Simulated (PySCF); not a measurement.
C₆H₁₃, charge +1, singlet, at a GFN2-xTB geometry (a state made from the parent by changing its charge); M062X/STO-3G in PySCF.

PySCF was given this input:
```python
from pyscf import gto, scf, dft

mol = gto.M(
    atom='''
C    -2.68553839    0.32747214    0.07489100
C    -1.40792700    0.38506938   -0.62675401
C    -0.44259839   -0.67273470   -0.60971474
C     0.20168605    0.23508956    0.50384375
C     1.67857842    0.52058965    0.20664098
C     2.51676723   -0.74611260    0.31022722
H    -2.70840184   -0.41807609    0.86674351
H    -3.41894016    0.02097921   -0.68203468
H    -3.02297345    1.29426897    0.44477559
H    -1.25055698    1.21106013   -1.31321881
H     0.20187877   -0.77017089   -1.47590578
H    -0.76864188   -1.63542649   -0.23299254
H     0.05103654   -0.26451498    1.46145091
H    -0.29043690    1.22369428    0.60711620
H     1.78764034    0.96450619   -0.78363911
H     2.03403421    1.24982363    0.93690453
H     2.23465583   -1.48416489   -0.43531127
H     2.42270983   -1.19313211    1.29631335
H     3.56218835   -0.49508757    0.15499300
''',
    basis='sto-3g',
    charge=1,
    verbose=4,
)

mf = dft.RKS(mol)
mf.xc = 'm062x'
mf.init_guess = 'mod_huckel'
mf.kernel()
```

Task: What does PySCF print? Leave out banner, timings and long lists.

Result: 
```
PySCF version 2.14.0

[INPUT] verbose = 4
[INPUT] num. atoms = 19
[INPUT] num. electrons = 48
[INPUT] charge = 1
[INPUT] spin (= nelec alpha-beta = 2S) = 0
[INPUT] symmetry False subgroup None
[INPUT] Mole.unit = angstrom
[INPUT] Symbol           X                Y                Z      unit          X                Y                Z       unit  Magmom
[INPUT]  1 C     -2.685538390000   0.327472140000   0.074891000000 AA   -5.074932054105   0.618832658025   0.141523479195 Bohr   0.0
[INPUT]  2 C     -1.407927000000   0.385069380000  -0.626754010000 AA   -2.660596433381   0.727675667156  -1.184393426373 Bohr   0.0
[INPUT]  3 C     -0.442598390000  -0.672734700000  -0.609714740000 AA   -0.836389740273  -1.271284337491  -1.152193872710 Bohr   0.0
[INPUT]  4 C      0.201686050000   0.235089560000   0.503843750000 AA    0.381131397645   0.444254883145   0.952126697074 Bohr   0.0
[INPUT]  5 C      1.678578420000   0.520589650000   0.206640980000 AA    3.172053492405   0.983771861783   0.390494858312 Bohr   0.0
[INPUT]  6 C      2.516767230000  -0.746112600000   0.310227220000 AA    4.756000783980  -1.409948472087   0.586244482185 Bohr   0.0
[INPUT]  7 H     -2.708401840000  -0.418076090000   0.866743510000 AA   -5.118137712868  -0.790049309329   1.637907854144 Bohr   0.0
[INPUT]  8 H     -3.418940160000   0.020979210000  -0.682034680000 AA   -6.460860538677   0.039644961210  -1.288858752655 Bohr   0.0
[INPUT]  9 H     -3.022973450000   1.294268970000   0.444775590000 AA   -5.712591902332   2.445813884823   0.840504051992 Bohr   0.0
[INPUT] 10 H     -1.250556980000   1.211060130000  -1.313218810000 AA   -2.363210195363   2.288571966080  -2.481623892527 Bohr   0.0
[INPUT] 11 H      0.201878770000  -0.770170890000  -1.475905780000 AA    0.381495585664  -1.455412051213  -2.789057709863 Bohr   0.0
[INPUT] 12 H     -0.768641880000  -1.635426490000  -0.232992540000 AA   -1.452522641071  -3.090508162959  -0.440292089667 Bohr   0.0
[INPUT] 13 H      0.051036540000  -0.264514980000   1.461450910000 AA    0.096445082945  -0.499860868045   2.761741964396 Bohr   0.0
[INPUT] 14 H     -0.290436900000   1.223694280000   0.607116200000 AA   -0.548846197468   2.312447049397   1.147283343787 Bohr   0.0
[INPUT] 15 H      1.787640340000   0.964506190000  -0.783639110000 AA    3.378150651824   1.822652544548  -1.480863298398 Bohr   0.0
[INPUT] 16 H      2.034034210000   1.249823630000   0.936904530000 AA    3.843767584896   2.361824364710   1.770492966564 Bohr   0.0
[INPUT] 17 H      2.234655830000  -1.484164890000  -0.435311270000 AA    4.222887501363  -2.804665165795  -0.822619079237 Bohr   0.0
[INPUT] 18 H      2.422709830000  -1.193132110000   1.296313350000 AA    4.578258057992  -2.254692918324   2.449677203117 Bohr   0.0
[INPUT] 19 H      3.562188350000  -0.495087570000   0.154993000000 AA    6.731560385616  -0.935579914976   0.292894321225 Bohr   0.0

nuclear repulsion = 248.095215991116
number of shells = 31
number of NR pGTOs = 129
number of NR cGTOs = 43
basis = sto-3g
ecp = {}

******** <class 'pyscf.dft.rks.RKS'> ********
method = RKS
initial guess = mod_huckel
damping factor = 0
level_shift factor = 0
DIIS = <class 'pyscf.scf.diis.CDIIS'>
diis_start_cycle = 1
diis_space = 8
diis_damp = 0
SCF conv_tol = 1e-09
SCF conv_tol_grad = None
SCF max_cycles = 50
direct_scf = True
direct_scf_tol = 1e-13
XC library pyscf.dft.libxc version 7.1.2
    S. Lehtola, C. Steigemann, M. J. T. Oliveira, and M. A. L. Marques,  SoftwareX 7, 1–5 (2018)
XC functionals = m062x
    Y. Zhao and D. G. Truhlar,  Theor. Chem. Acc. 120, 215 (2008)
    Y. Zhao and D. G. Truhlar,  Theor. Chem. Acc. 120, 215 (2008)
radial grids:
    Treutler-Ahlrichs [JCP 102, 346 (1995); DOI:10.1063/1.469408] (M4) radial grids

becke partition: Becke, JCP 88, 2547 (1988); DOI:10.1063/1.454033
pruning grids: <function nwchem_prune>
grids dens level: 3
symmetrized grids: False
atomic radii adjust function: <function treutler_atomic_radii_adjust>
small_rho_cutoff = 0
Set gradient conv threshold to 3.16228e-05
Initial guess from on-the-fly Huckel, doi:10.1021/acs.jctc.8b01089,
employing the updated GWH rule from doi:10.1021/ja00480a005.
Spherically averaged atomic HF for {'H', 'C'}

******** <class 'pyscf.scf.atom_hf.AtomSphAverageRHF'> ********
method = AtomSphAverageRHF
initial guess = minao
damping factor = 0
level_shift factor = 0
DIIS = <class 'pyscf.scf.diis.CDIIS'>
diis_start_cycle = 1
diis_space = 8
diis_damp = 0
SCF conv_tol = 1e-09
SCF conv_tol_grad = None
SCF max_cycles = 50
direct_scf = True
direct_scf_tol = 1e-13
atom = C
Set gradient conv threshold to 3.16228e-05
Initial guess from minao.
init E= -36.7517431777338
cycle= 1 E= -36.7619269638614  delta_E= -0.0102  |g|=    0  |ddm|= 0.0245
cycle= 2 E= -36.7619269638615  delta_E= -2.13e-14  |g|=    0  |ddm|= 1.91e-15
Extra cycle  E= -36.7619269638615  delta_E=    0  |g|=    0  |ddm|=    0
Atomic HF for atom  C  converged. SCF energy = -36.7619269638615

******** 1 electron system ********
Atomic HF for atom  H  converged. SCF energy = -0.466581849557275

  HOMO = 0.0425296251053671  LUMO = 0.0579986416652165  gap/eV = 0.42093
tot grids = 212216
init E= -214.918266146977
  HOMO = -0.606635708355095  LUMO = -0.56270245830434  gap/eV = 1.19548
cycle= 1 E= -230.11315789513  delta_E= -15.2  |g|= 2.54  |ddm|= 17.9
  HOMO = 0.0602782576548646  LUMO = 0.117391119624389  gap/eV = 1.55412
cycle= 2 E= -222.070181829933  delta_E= 8.04  |g|= 3.54  |ddm|= 10.3
  HOMO = -0.241767381158846  LUMO = -0.190515868452216  gap/eV = 1.39462
cycle= 3 E= -231.75193715898  delta_E= -9.68  |g|= 1.45  |ddm|= 9.58
  HOMO = -0.481539528953139  LUMO = -0.229601289562648  gap/eV = 6.85559
cycle= 4 E= -233.29551845242  delta_E= -1.54  |g|= 0.389  |ddm|= 3.02
  HOMO = -0.531555950002483  LUMO = -0.224582086918323  gap/eV = 8.35318
cycle= 5 E= -233.341187870378  delta_E= -0.0457  |g|= 0.122  |ddm|= 0.56
  HOMO = -0.541595546560195  LUMO = -0.187162807539015  gap/eV = 9.64461
cycle= 6 E= -233.344976814268  delta_E= -0.00379  |g|= 0.0655  |ddm|= 0.182
  HOMO = -0.53518549873874  LUMO = -0.196513831308184  gap/eV = 9.21573
cycle= 7 E= -233.346551944894  delta_E= -0.00158  |g|= 0.0231  |ddm|= 0.0769
  HOMO = -0.534063598311097  LUMO = -0.199454411264895  gap/eV = 9.10518
cycle= 8 E= -233.346758495918  delta_E= -0.000207  |g|= 0.00669  |ddm|= 0.0347
  HOMO = -0.533793314769783  LUMO = -0.200163590254821  gap/eV = 9.07853
cycle= 9 E= -233.346780657334  delta_E= -2.22e-05  |g|= 0.000806  |ddm|= 0.0134
  HOMO = -0.53391744836425  LUMO = -0.199983924333098  gap/eV = 9.08679
cycle= 10 E= -233.346780921997  delta_E= -2.65e-07  |g|= 0.000314  |ddm|= 0.00153
  HOMO = -0.533972622002364  LUMO = -0.199947633120264  gap/eV = 9.08928
cycle= 11 E= -233.34678095703  delta_E= -3.5e-08  |g|= 7.52e-05  |ddm|= 0.000488
  HOMO = -0.533987938026028  LUMO = -0.199940570693705  gap/eV = 9.08989
cycle= 12 E= -233.346780959748  delta_E= -2.72e-09  |g|= 1.11e-05  |ddm|= 0.000157
  HOMO = -0.533986262471883  LUMO = -0.199937296319971  gap/eV = 9.08994
cycle= 13 E= -233.346780959822  delta_E= -7.41e-11  |g|= 3.43e-06  |ddm|= 2.85e-05
  HOMO = -0.533987231186603  LUMO = -0.199938140591065  gap/eV = 9.08994
Extra cycle  E= -233.346780959828  delta_E= -5.06e-12  |g|= 1.9e-06  |ddm|= 7.65e-06
converged SCF energy = -233.346780959828
```
